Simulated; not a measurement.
Consider the cleavage of the Si–Si bond: `BN(C=C)[SiH2][SiH3]` + `OB(O)O` → `OB(O)O[SiH3]` + `BN([SiH3])C=C`.

Calculated with an electronic-structure code (gas phase, PBE0-D4/def2-TZVP geometries, no zero-point term in ΔE). CCSD(T)/CBS adds triple-zeta CCSD(T) − MP2 to the extrapolated MP2 energy (def2 sets, frozen cores). This one scheme is used for every species. DFT in def2-TZVPP. One conformer a species, not always the lowest.

`BN(C=C)[SiH2][SiH3]`:

Z-matrix (Å, degrees):
```
Si
Si 1 2.348
N 1 1.773 2 110.9
H 1 1.481 2 110.6 3 -117.6
H 1 1.489 2 110.3 3 121.7
H 2 1.489 1 108.5 3 153.4
H 2 1.487 1 109.7 3 34.7
H 2 1.487 1 112.4 3 -87.0
C 3 1.402 1 119.0 2 61.4
B 3 1.408 1 120.9 2 -115.5
C 9 1.330 3 126.1 1 6.3
H 9 1.086 3 113.5 1 -173.6
H 10 1.198 3 118.7 1 177.1
H 10 1.194 3 119.5 1 -2.7
H 11 1.081 9 119.8 3 -179.4
H 11 1.084 9 123.2 3 1.5
```

`OB(O)O`:

Z-matrix (Å, degrees):
```
B
O 1 1.366
O 1 1.366 2 120.0
O 1 1.366 2 120.0 3 180.0
H 2 0.960 1 112.2 3 -0.0
H 3 0.960 1 112.2 2 180.0
H 4 0.960 1 112.2 2 0.0
```

`OB(O)O[SiH3]`:

```xyz
10

O    -1.617   -0.522   -0.058
B    -0.333   -0.985   -0.048
O    -0.097   -2.329   -0.099
O     0.699   -0.094    0.012
Si    0.679    1.557    0.080
H    -2.264   -1.229   -0.102
H     0.840   -2.532   -0.086
H     0.024    2.123   -1.126
H    -0.028    2.023    1.299
H     2.096    1.989    0.128
```

`BN([SiH3])C=C`:

Cartesian coordinates in Å:
```
B 1.294 -1.154 0.875
N 0.364 -0.316 0.231
Si 0.706 0.364 -1.362
C -0.856 -0.010 0.853
C -1.816 0.763 0.356
H 1.022 -1.594 1.955
H 2.329 -1.406 0.335
H -0.330 -0.079 -2.329
H 2.041 -0.119 -1.769
H 0.684 1.847 -1.289
H -0.973 -0.475 1.828
H -1.747 1.249 -0.611
H -2.720 0.931 0.926
```

(1) Is it downhill or uphill in electronic energy at CCSD(T)/CBS, and by how much? (An estimate is asked.)

(2) What do these levels give: PBE-D4, r2SCAN, HF/def2-TZVPP, SCS-MP2/def2-TZVPP, HF/def2-QZVPP, MP2/CBS(def2)? (Best estimate.)

Largest T1 diagnostic among the species: 0.014.

Results:

(1) The program gave: Downhill: ΔE = -90.4 kJ/mol.

(2) The calculation gave: PBE-D4 -63.3, r2SCAN -84.8, HF/def2-TZVPP -120.5, SCS-MP2/def2-TZVPP -102.9, HF/def2-QZVPP -122.7, MP2/CBS(def2) -96.7 kJ/mol.

From PBE to PBE0 (25 % exact exchange), in def2-TZVPP and without D4, ΔE moves by −7.4 kJ/mol. In def2-TZVPP, CCSD(T) changes the Hartree–Fock value by +30.0 kJ/mol (the triples alone add +4.1 kJ/mol) and MP2 changes it by +23.7 kJ/mol. The D4 term adds +5.8 kJ/mol with B3LYP and +3.6 kJ/mol with PBE0; it sums over pairs of atoms, weighted by their polarisabilities, and B3LYP, whose exchange is more repulsive, gets the larger term.

B3LYP here is the variant with VWN-RPA as its local correlation; programs differ in this.

Wall times of runs on species here (7 to 16 atoms): PBE-D4/def2-TZVPP single point (4 runs), 1.2 to 13 s each on 2 to 4 threads, plus one NVIDIA H100 GPU for 2 of the runs; CCSD(T)/def2-QZVPP single point, 11 s on one NVIDIA H100 GPU, with 2 threads; CCSD(T)/def2-TZVPP single point (4 runs), 3.5 s to 2.1 min each on 2 to 4 threads, plus one NVIDIA H100 GPU for 3 of the runs; PBE0-D4/def2-TZVP vibrational analysis (3 runs), 81 s to 1.9 min each on 2 to 4 threads, plus one NVIDIA H100 GPU for 2 of the runs. They ran on AMD EPYC 7R13 or Arm Neoverse V1 (where recorded). Some hosts and some GPUs were shared, so the times are rough. The program was a development build.
